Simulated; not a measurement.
The numbers below are computed, except where a source is named.
Q: These are the eigenvalues of the occupied orbitals of an atom or ion with whole-number occupations (hartree). Code: a radial shooting solver on a logarithmic mesh with Libxc functionals. Model: scalar-relativistic Kohn-Sham, PBE, spin-unpolarised, spherical densities, point nucleus.

| orbital | eigenvalue |
|---|---|
| 1s | -5968.719 |
| 2s | -1179.181 |
| 2p | -920.1624 |
| 3s | -310.9116 |
| 3p | -241.1764 |
| 3d | -193.7567 |
| 4s | -86.32667 |
| 4p | -63.73966 |
| 4d | -45.66530 |
| 4f | -27.99102 |
| 5s | -21.81130 |
| 5p | -14.47154 |
| 5d | -8.12320 |
| 6s | -4.56181 |
| 6p | -2.78925 |
| 5f | -2.32308 |
| 6d | -1.39999 |

Which element is it, and in what charge state? The configuration may be excited.

A: Z = 105, dubnium, charge +4: Db4+ in [Rn] 5f14 6d1. The list shows which subshells hold electrons but not how many an open one holds; the 1s level, -5968.7 hartree, gives Z - s = 109.3 by -(Z - s)^2/2, which with screening and relativity narrows Z to a few neighbours, and the depths of the outer levels then fix element, charge and occupations together.

Cost: the calculation behind this took 0.16 s on one thread (processor not recorded).
